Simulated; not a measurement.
Stepwise reaction of `CC1=CC(C(F)(F)F)=[O+][Ti-]([OH])([F])([F])[O]1` with water, as a gas-phase model of exchange steps in deposition or etching. ΔE in kJ/mol.

Computed with an electronic-structure code on PBE0-D4/def2-TZVP structures; ΔE is electronic, products minus reactants. CBS: MP2 limit from def2 TZ/QZ plus the TZ coupled-cluster correction, frozen cores. This one scheme is used for every species. DFT in def2-TZVPP. B3LYP here is the variant with VWN-RPA as its local correlation; programs differ in this. For Ti outer-core shells are correlated without core-valence functions, which leaves a few kJ/mol of doubt a bond. Scalar relativity is left out up to krypton. Each species was taken in one conformer, which may not be the lowest.

```tsv
step	reaction	PBE-D4	B3LYP-D4	ωB97M-V	CCSD(T)/CBS
1	`CC1=CC(C(F)(F)F)=[O+][Ti-]([OH])([F])([F])[O]1` + H₂O → `CC1=CC(C(F)(F)F)=[O+][Ti-]([OH])([OH])([F])[O]1` + H–F	47.8	47.8	49.6	42.6
```

Task: Give the row of step 2, `CC1=CC(C(F)(F)F)=[O+][Ti-]([OH])([OH])([F])[O]1` + H₂O → `CC1=CC(C(F)(F)F)=[O+][Ti-]([OH])([OH])([OH])[O]1` + H–F. (Best estimate.)

Result: The calculation gave: 
```csv
step,reaction,PBE-D4,B3LYP-D4,ωB97M-V,CCSD(T)/CBS
2,`CC1=CC(C(F)(F)F)=[O+][Ti-]([OH])([OH])([F])[O]1` + H₂O → `CC1=CC(C(F)(F)F)=[O+][Ti-]([OH])([OH])([OH])[O]1` + H–F,51.5,49.4,50.2,42.3
```

Task: By hand: ΔE of the 2 steps together at CCSD(T)/CBS.

Result: (42.6) + (42.3) = 84.9 kJ/mol, or 42.5 kJ/mol a step.

In ΔE the steps differ by no more than 0.3 kJ/mol. All are uphill at CCSD(T)/CBS. PBE-D4 differs from CCSD(T)/CBS by 5.2 to 9.2 kJ/mol a step. Isolated molecules leave out the surface, adducts and barriers. Largest T1 diagnostic: 0.021.

Wall times of runs on species here (2 to 21 atoms): PBE0-D4/def2-TZVP vibrational analysis (2 runs), 0.8 to 1.2 s each on 2 threads; CCSD(T)/def2-TZVPP single point (5 runs), 0.25 s to 1.9 min each on 2 to 11 threads, plus one NVIDIA H100 GPU for 3 of the runs. The processor was AMD EPYC 7R13 (where recorded). Some hosts were shared, so the times are rough. The program was a development build.
